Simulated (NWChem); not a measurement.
```
             SMILES   formula       geometry optimised at
-  ----------------  --------  --------------------------
A      ClC(=C=CF)Cl   C3HCl2F               PBE0/def2-SVP
B   O(C#N)[SiH](F)F  CHF2NOSi               PBE0/def2-SVP
C  O=C=N[Si](F)(F)F   CF3NOSi  B3LYP/6-31G* (spherical d)
D  Br[Si](Br)(Br)Br     SiBr4               PBE0/def2-SVP
```

Rank by dipole moment, lowest first, as NWChem gives it at B3LYP/STO-3G. Flexible species stand in one conformer each, which need not be the lowest.

D (0.00 D), C (1.23 D), A (2.37 D), B (4.11 D)
